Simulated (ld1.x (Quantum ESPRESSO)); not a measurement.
**americium: excitation energies, all-electron against TM**

ld1.x (Quantum ESPRESSO) 7.5 input, shortened:

```
&input
   title='Am', zed=95., rel=1, dft='PBESOL', iswitch=3,
   config='[Rn] 5f7 6d0 7s1.5 7p0.5'
 /
 &inputp
   pseudotype=2, tm=.true., lloc=0,
   nlcc=.true., new_core_ps=.true., rcore=0.56
 /
4
7P  2  1   0.50   0.00  3.55  3.55  0.0
6D  3  2   0.00   0.00  4.20  4.20  0.0
5F  4  3   7.00   0.00  1.10  1.10  0.0
7S  1  0   1.50   0.00  2.95  2.95  0.0
 &test
   configts(1)='5f7 6d0 7s1.5 7p0.5'
 /
```

Energies are relative to the spin-unpolarised reference configuration 5f7 6d0 7s1.5 7p0.5; without spin polarisation the order of configurations can differ from experiment.

| valence configuration | charge | ΔE all-electron (eV) | error AE − PS (meV) |
| --- | --- | --- | --- |
| 5f7 6d0 7s2 7p0 | 0 | -1.525 | -0.4 |
| 5f7 6d0 7s1 7p0 | +1 | 4.893 | -8.0 |
| 5f7 6d0 7s0 7p0 | +2 | 16.693 | -76 |
| 5f6 6d1 7s2 7p0 | 0 | 1.116 | -611 |
| 5f7 6d0 7s1 7p1 | 0 | 1.579 | -3.8 |
| 5f7 6d0 7s0 7p1 | +1 | 8.916 | -27 |
| 5f7 6d0 7s0 7p2 | 0 | 4.892 | -26 |

These tests converged, but a pseudo level misses the all-electron one widely, so the file describes the atom poorly there or has found another state: 5f6 6d1 7s2 7p0: 5f by 1.5 eV (a node warning on the way).

The calculation behind this needed 2 s (wall time) on one thread (processor not recorded).
